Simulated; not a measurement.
Values are calculated unless marked as measured or tabulated.
All-electron atom: the seaborgium ion Sg4+ in [Rn] 5f14 6d2. Level of theory: scalar-relativistic Kohn-Sham, PBE, spin-polarised, spherical densities, point nucleus; open shells are filled with parallel spins first (spin-orbit coupling, left out, can overturn this in heavy ions) (a radial shooting solver on a logarithmic mesh with Libxc functionals).

Normalised radial functions P(r) = r R(r), r in bohr:

```
   r/bohr * 6s down, o 5f up, + 6d down (the largest magnitude, 1.17, reaches the edge; | marks zero, & curves that meet)
 0.001172                             &  *
 0.001576                             &  *
 0.002136                             &   *
 0.002872                             &   *
 0.003893                             &   *
 0.005234                             &   *
 0.007093                             &  *
 0.009613                             &*
  0.01292                            *&
  0.01752                          *  o+
  0.02355                        *    o+
  0.03192                        *    o +
  0.04291                           * |o +
  0.05816                             |  &+
  0.07819                             |   +o  *
    0.106                             | +   *  o
   0.1436                         * + |             o
   0.1931                  *    +     |              o
   0.2617                        + *  |         o
   0.3518                          o  | +         *
   0.4768           o                 |        +   *
   0.6411  o                   *      |      +
   0.8688    &                     +  |
    1.168    *       o +              |
    1.583          +     *   o        |
    2.146             +           *o  |
    2.885                    +       &|
    3.909                          +  &
    5.256                            +&
```

6s down: eigenvalue -131.67 eV, 5 radial nodes at r = 0.0115, 0.0495, 0.128, 0.280, 0.588 bohr, <r> = 1.07 bohr, 90 % of the charge inside 1.51 bohr. 5f up: eigenvalue -70.605 eV, 1 radial node at r = 0.332 bohr, <r> = 0.859 bohr, 90 % of the charge inside 1.33 bohr. 6d down (empty): eigenvalue -39.241 eV, 3 radial nodes at r = 0.128, 0.329, 0.797 bohr, <r> = 1.88 bohr, 90 % of the charge inside 2.76 bohr.

Cost: the run behind this needed 0.31 s (wall time) on one thread (processor not recorded).
